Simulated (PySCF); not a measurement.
H3BN, charge +1, singlet, geometry from GFN2-xTB.

Here is a job for PySCF.
```python
from pyscf import gto, scf, dft

mol = gto.Mole()
mol.atom = '''
    B     0.72191147   -0.07271956    0.28604142
    N    -0.47574358    0.04792259   -0.18850285
    H     1.78645177   -0.17995280    0.70784191
    H    -0.95409398    0.93158201   -0.39777808
    H    -1.11171008   -0.72348951   -0.42075099
'''
mol.basis = 'def2-sv(p)'
mol.charge = 1
mol.verbose = 4
mol.build()

mf = dft.RKS(mol)
mf.xc = 'r2scan'
mf.kernel()
```

Q: What number of basis functions does R2SCAN/def2-SV(P) run with PySCF give?

A: 34

Q: Estimate the HOMO energy that R2SCAN/def2-SV(P) returns for this input.

A: -15.96 eV

Q: Give the nuclear repulsion energy at the level R2SCAN/def2-SV(P).

A: 28.5586 Eh

Q: Estimate the total energy that R2SCAN/def2-SV(P) returns for this input.

A: -80.9724 Eh
